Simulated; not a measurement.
BeMe(CCH) (C3H4Be): single points at one geometry.

```yaml
crystal:
  periodic: [false, false, false]
  atoms:
    - {symbol: Be, position_ang: [-0.000169, -0.000347, 0.062218]}
    - {symbol: C, position_ang: [-0.007109, -0.019188, 1.734956]}
    - {symbol: H, position_ang: [-0.841786, 0.557840, 2.147419]}
    - {symbol: H, position_ang: [0.911411, 0.406564, 2.153087]}
    - {symbol: H, position_ang: [-0.096127, -1.036041, 2.132288]}
    - {symbol: C, position_ang: [0.006501, 0.017613, -1.580357]}
    - {symbol: C, position_ang: [0.011474, 0.030930, -2.791521]}
    - {symbol: H, position_ang: [0.015795, 0.042628, -3.858090]}
basis:
  gaussian: {orbitals: def2-TZVP, initial_orbitals: start.molden}
hamiltonian: {xc: {name: PBE-QIDH}}
scf: {omitted_lower_state_checks: [starts]}
```

The file start.molden holds the orbitals of an earlier run on this structure, at another level or in another basis.

```sh
$ dft run in.yaml --threads 4 --pin off --events-out ev --progress --plain --max-ram 3916MiB
```

Output, abridged:

```
Functional definition: PBE-QIDH
945 factors; integrals over basis functions are off by at most 1.2e-3 eV
mean field evaluation 1: about -3566.2941 eV, gradient 1.1e1 eV
mean field evaluation 2: about -3566.4425 eV, gradient 1.6e-1 eV
mean field evaluation 4: about -3566.4466 eV, gradient 2.4e-4 eV
mean field -3566.44661366 eV, -131.0644956276 hartree, gradient 2.8e-6 eV, S^2 0.000000; 0 other end points of the search recorded, 0 dependent functions left out
3 core orbitals not correlated: weight in the atoms' cores, before any rotation towards them, 1.000 or more for the frozen orbitals, at most 0.000 for the correlated occupied ones
reference -3566.44662612 eV, -131.0644960857 hartree; 10, 10 occupied and 123, 123 virtual orbitals, 945 factors
second order -16.49177552 eV of doubles, -0.00000000 eV of singles
Total energy: -3571.94388463 eV, -131.2665166097 hartree
Checks for a lower state left out: starts
```

Run time 1.2 s (4 threads of Arm Neoverse V1 on a shared host).

As the first input, with `hamiltonian: {xc: {name: BLYP}, dispersion: d4}`, `output: {orbitals: {seedname: orbitals}}` (abridged; 0.85 s):

```
Functional definition: BLYP
mean field -3575.85143306 eV, -131.4101163657 hartree, gradient 1.8e-5 eV, S^2 0.000000
Total energy: -3576.07211262 eV, -131.4182261899 hartree
Checks for a lower state left out: starts
```

First input, but with `gaussian: {orbitals: STO-3G}`, `hamiltonian: {xc: hf}`, `output: {orbitals: {seedname: orbitals}}` (abridged; 0.1 s):

```
Functional definition: HF
mean field -3507.79407290 eV, -128.9090545108 hartree, gradient 1.9e-5 eV, S^2 0.000000
Total energy: -3507.79407290 eV, -128.9090545108 hartree
Checks for a lower state left out: starts
```

The first input with `gaussian: {orbitals: def2-TZVPD, initial_orbitals: start.molden}`, `correlation: {method: ccsd_t}`, `output: {orbitals: {seedname: orbitals}}` and without the key `hamiltonian` (abridged; 17 s):

```
Functional definition: HF
a density is far from that of the atoms, so the factors are made again for it
mean field evaluation 16: about -3553.1072 eV, gradient 7.9e-5 eV
mean field -3553.10717286 eV, -130.5742802200 hartree, gradient 1.5e-6 eV, S^2 0.000000; 1 other end points of the search recorded, 0 dependent functions left out
3 core orbitals not correlated: weight in the atoms' cores, before any rotation towards them, 1.000 or more for the frozen orbitals, at most 0.000 for the correlated occupied ones
second order -14.63567625 eV of doubles, -0.00000000 eV of singles
cycle   1  -14.99171285 eV  change   -3.6e-1 eV  update   8.9e-2
cycle   2  -15.40276473 eV  change   -4.1e-1 eV  update   2.7e-2
cycle   3  -15.48524766 eV  change   -8.2e-2 eV  update   1.2e-2
cycle   4  -15.48586000 eV  change   -6.1e-4 eV  update   3.3e-3
cycle   5  -15.48711176 eV  change   -1.3e-3 eV  update   1.1e-3
cycle   6  -15.48734949 eV  change   -2.4e-4 eV  update   3.2e-4
cycle   7  -15.48746228 eV  change   -1.1e-4 eV  update   8.9e-5
cycle   8  -15.48751492 eV  change   -5.3e-5 eV  update   2.8e-5
cycle   9  -15.48751806 eV  change   -3.1e-6 eV  update   8.7e-6
perturbative correction -0.69508492 eV, -0.0255438995 hartree
Total energy: -3569.28977583 eV, -131.1689799104 hartree
Checks for a lower state left out: starts
```

The first input with `gaussian: {orbitals: def2-TZVPD, initial_orbitals: start.molden}`, `hamiltonian: {xc: pbe0, dispersion: d4}`, `output: {orbitals: {seedname: orbitals}}` (abridged; 1.4 s):

```
Functional definition: PBE0
mean field -3572.46164491 eV, -131.2855439490 hartree, gradient 1.5e-5 eV, S^2 0.000000
Total energy: -3572.54496587 eV, -131.2886059377 hartree
Checks for a lower state left out: starts
```

The first input with `hamiltonian: {xc: {name: revPBE}, dispersion: d4}`, `output: {orbitals: {seedname: orbitals}}` (abridged; 0.7 s):

```
Functional definition: revPBE
mean field -3576.31908388 eV, -131.4273022165 hartree, gradient 9.9e-6 eV, S^2 0.000000
Total energy: -3576.65097840 eV, -131.4394991149 hartree
Checks for a lower state left out: starts
```

As the first input, with `hamiltonian: {xc: pbe0, dispersion: d4}`, `output: {orbitals: {seedname: orbitals}}` (abridged; 0.85 s):

```
Functional definition: PBE0
mean field -3572.43364673 eV, -131.2845150347 hartree, gradient 1.6e-5 eV, S^2 0.000000
Total energy: -3572.51696064 eV, -131.2875767646 hartree
Checks for a lower state left out: starts
```

Geometry: PBE0-D4/def2-TZVP.

Correlated methods freeze 3 core orbitals.
